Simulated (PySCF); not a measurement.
**How methods differ on the ionisation energy of Ds⁶⁵⁺**

Ds⁶⁵⁺ [Kr] 4d9 (2D) → Ds⁶⁶⁺ [Kr] 4d8 (3F), as a difference of total energies. Calculation: PySCF 2.14, in an even-tempered Gaussian basis (17 s from 11 bohr⁻², ratio 2.5; 14 p from 14 bohr⁻², ratio 2.5; 8 d from 14 bohr⁻², ratio 2.5; 4 f from 66 bohr⁻², ratio 2.7; 3 g from 99 bohr⁻², ratio 2.7); the spin-free X2C one-electron Hamiltonian (Gaussian nucleus). Correlated levels: outer shells: [Ar] 3d10 frozen; virtual orbitals above 40 to 60 times the deepest correlated orbital energy dropped. The calculations carry no spin-orbit coupling.

```
                method  ionisation energy (eV)
                   UHF                  4735.6
                   LDA                  4737.2
                   PBE                  4736.9
                  PBE0                  4737.2
                r2SCAN                  4736.8
                   M06                  4737.8
                  TPSS                  4736.2
    MP2 (outer shells)                  4736.2
SCS-MP2 (outer shells)                  4736.1
```

Spin-orbit coupling is strong in these open shells (close to jj coupling). The scalar numbers leave it out and a first-order estimate fails, so it can dominate the gap to the real levels.

Breit and QED terms and the two-electron picture change are absent.

For comparison: 4680 ± 30 eV (theoretical estimate listed by NIST; NIST Atomic Spectra Database, ionization energies).
